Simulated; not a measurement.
Calculated with an electronic-structure code (gas phase, PBE0-D4/def2-TZVP geometries, no zero-point term in ΔE). CCSD(T)/CBS adds triple-zeta CCSD(T) − MP2 to the extrapolated MP2 energy (def2 sets, frozen cores). This one scheme is used for every species. Functionals use def2-TZVPP. HSE06 is defined as in plane-wave codes. For Ge outer-core shells are correlated without core-valence functions, which leaves a few kJ/mol of doubt a bond. Scalar relativity is left out up to krypton. Each species was taken in one conformer, which may not be the lowest.

Reaction (hydrogenolysis of a Ge–N bond): `[CH3][AlH][GeH2][NH2]` + H₂ → `[CH3][AlH][GeH3]` + NH₃

```
             level  ΔE (kJ/mol)  difference from CCSD(T)/CBS
       LDA (SPW92)        -40.3                         -3.9
           BLYP-D4        -30.6                          5.8
         r2SCAN-D4        -35.2                          1.2
           PBE0-D4        -39.5                         -3.1
          HSE06-D4        -39.3                         -2.9
          PBE-QIDH        -38.8                         -2.4
            revPBE        -39.9                         -3.5
              PBE0        -43.3                         -6.9
           r2SCANh        -38.3                         -1.9
           r2SCAN0        -40.8                         -4.4
             BHLYP        -45.7                         -9.3
      MP2/def2-SVP        -39.2                         -2.8
SCS-MP2/def2-TZVPP        -31.6                          4.8
    MP2/def2-QZVPP        -30.3                          6.1
      HF/CBS(def2)        -50.7                        -14.3
     MP2/CBS(def2)        -30.6                          5.8
       CCSD(T)/CBS        -36.4                            0
```

Largest T1 diagnostic among the species: 0.011.

From r2SCAN to r2SCAN0 (25 % exact exchange), in def2-TZVPP and without D4, ΔE moves by −4.4 kJ/mol. Leaving LDA and LC-ωPBE aside and taking each functional with its dispersion term where it has one, the values, not all of them listed here, spread over 13.3 kJ/mol, from B97M-V to revPBE-D4.

CCSD(T)/CBS has its own doubt, a few kJ/mol and more with outer-core shells, so smaller differences from it don't rank the levels.

Wall times of runs on species here (2 to 12 atoms): revPBE-D4/def2-TZVPP single point (4 runs), 0.1 to 2.5 s each; PBE-D4/def2-TZVPP single point (4 runs), 0.1 to 3 s each; CCSD(T)/def2-SVP single point (4 runs), 0.1 to 9 s each; B97M-V/def2-TZVPP single point (4 runs), 0.15 to 12 s each; PBE0-D4/def2-TZVP relaxation (4 runs), 0.15 s to 2.4 min each; PBE0-D4/def2-TZVP vibrational analysis (4 runs), 0.15 s to 3 min each. They ran on 2 to 4 threads of AMD EPYC 7R13 or Arm Neoverse V2 (where recorded). Some hosts were shared, so the times are rough. The program was a development build.
